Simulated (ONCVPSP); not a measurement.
palladium ONCV: all-electron and pseudo phase curves

* Element: palladium
* Generator: ONCVPSP 4.0.1
* Type: optimised norm-conserving Vanderbilt (ONCV)
* Functional: LDA (Perdew-Wang 92)
* Relativity: scalar-relativistic
* Frozen core: [Ar] 3d10
* Valence charge: 18
* Reference configuration: 4s2 4p6 4d10
* Partial waves: 4s: rc 1.10 bohr, ncon 5, nbas 8, qcut 7.4 1/bohr, 1 projector; 4p: rc 1.15 bohr, ncon 3, nbas 7, qcut 6.9 1/bohr, 2 projectors, debl 0.6 Ha; 4d: rc 2.15 bohr, ncon 5, nbas 10, qcut 6 1/bohr, 3 projectors, debl 0.4 Ha
* Local potential: polynomial inside 0.85 bohr (lpopt 1, dvloc0 4 Ha)
* Core correction: polynomial model core, fcfact 0.55

In the p channel the program set the typed energies aside and used -1.887, 0.250 Ha.

The phase is arctan(r·R′/R) of the radial function R(r), unwrapped; energies in Ha, scanned from -5 to 5 Ha. A pole is an energy at which the radial function vanishes at the test radius. The pseudo phase is shifted by a multiple of π to meet the all-electron one at the reference energy, and phase errors are pseudo minus all-electron; the curves can meet again beyond the range given. Levels narrower than the energy grid can be missing from the lists of poles.

Question: For each channel, where are the poles, and over which energies does the pseudopotential scatter like the atom?

Answer:

```csv
channel,radius (bohr),reference energy (Ha),"poles, all-electron","poles, pseudo",unbroken range about the reference energy with phases within 0.05 rad,phase error 1 Ha above the reference energy (rad)
s,1.12,-3.14,0.44,"-0.01, 3.60",below 0.6,-0.002
p,1.16,-1.89,1.56,1.56,the whole range,+0.000
d,2.18,-0.16,"0.17, 4.44","0.17, 4.41",the whole range,+0.000
```

Note: no bound ghost flagged; GHOST(+) flagged for s at 53.4 eV.

Phases in the d channel:

```tsv
E (Ha)	all-electron	pseudo
-4.96	1.402	1.402
-4.48	1.391	1.391
-4.00	1.379	1.379
-3.52	1.364	1.364
-3.04	1.344	1.344
-2.56	1.318	1.318
-2.08	1.281	1.281
-1.60	1.221	1.221
-1.12	1.101	1.101
-0.64	0.668	0.668
-0.16	-1.174	-1.174
0.32	-1.660	-1.660
0.80	-1.894	-1.894
1.28	-2.293	-2.293
1.76	-3.434	-3.435
2.24	-4.219	-4.219
2.72	-4.460	-4.461
3.20	-4.571	-4.572
3.68	-4.638	-4.639
4.16	-4.687	-4.689
4.64	-4.729	-4.734
```

Time and hardware: the ONCVPSP run behind this took 8.1 s (wall time) on one thread (processor not recorded).
